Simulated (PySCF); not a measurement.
Species: C4H11GaGeO.
Atom-mapped SMILES: `[GeH3:1][O:2][Ga:3]1[CH2:4][CH2:5][CH2:6][CH2:7]1`

Structure used (PBE0-D3(BJ)/def2-SVP), in Å, numbered top down from 1:
```
atom  x, y, z in Å
Ge1    3.6832    0.2803   -0.0541
O2     2.2429   -0.6165    0.4577
Ga3    0.4944   -0.3578    0.2291
C4    -0.5373    1.0455   -0.7172
C5    -1.9261    0.3881   -0.7093
C6    -2.1797   -0.4008    0.5922
C7    -1.0505   -1.4012    0.8829
H8     4.6612    0.3051    1.1343
H9     3.2918    1.7207   -0.4560
H10    4.3169   -0.4454   -1.2576
H11   -0.5320    1.9716   -0.1150
H12   -0.1887    1.3168   -1.7240
H13   -2.7315    1.1273   -0.8582
H14   -1.9982   -0.3148   -1.5594
H15   -2.2487    0.3204    1.4272
H16   -3.1632   -0.8976    0.5389
H17   -1.0055   -1.7203    1.9337
H18   -1.1603   -2.3149    0.2722
```

Probes without a nucleus sit at each ring's centroid and 1 Å off its mean plane on both sides; NICS is minus the shielding there, NICSzz its component along the normal. Level: GIAO PBE/pcSseg-1 (PySCF, non-relativistic, gas phase) on the PBE0-D3(BJ)/def2-SVP geometry, one conformer. Spin–orbit coupling is left out although an atom past zinc is present.

Ring bond lengths (Å): Ga3–C4 1.982, C4–C5 1.537, C5–C6 1.543, C6–C7 1.536, C7–Ga3 1.976.

**Question.** What do the NICS probes read (ppm)?

**Answer.** 
| ring | type | NICS(0) | NICS(1), two faces | NICS(1)zz, two faces | rms pucker (Å) | centre to ring atoms, mean (Å) |
| --- | --- | --- | --- | --- | --- | --- |
| Ga3–C4–C5–C6–C7 | 5-membered ring with Ga; formal bonds all single | -4.0 | -3.2 / -3.2 | -2.1 / -2.1 | 0.19 | 1.43 |

**Question.** What do they say, and how far can they be read as aromaticity?

**Answer.** 
- Ga3–C4–C5–C6–C7: mean NICS(1)zz -2.1 ppm, near zero. C4, C5, C6, C7 have four or more neighbours, and the NICS criterion for π rings isn't applied.

**Question.** At the first NICS(1) probe listed for ring Ga3–C4–C5–C6–C7, 1 Å off the ring, what do the in-plane components average?

**Answer.** The isotropic value is a third of the trace: (3 × -3.2 − (-2.1))/2 = -3.8 ppm.

**Question.** How do the values depend on the level or the medium?

**Answer.** 
```csv
level,"NICS(0), Ga3–C4–C5–C6–C7","mean NICS(1)zz, Ga3–C4–C5–C6–C7"
"PBE/pcSseg-1, gas",-4.0,-2.1
"PBE0/pcSseg-1, gas",-4.1,-2.0
```

The geometry is the same throughout.

Wall time of the runs with 18 atoms in the input: PBE0/pcSseg-1 NMR shielding, 65 s; PBE/pcSseg-1 NMR shielding, 65 s. They ran on one thread of Arm Neoverse V1. Each time covers all that its run computed. The hosts were shared with other jobs.
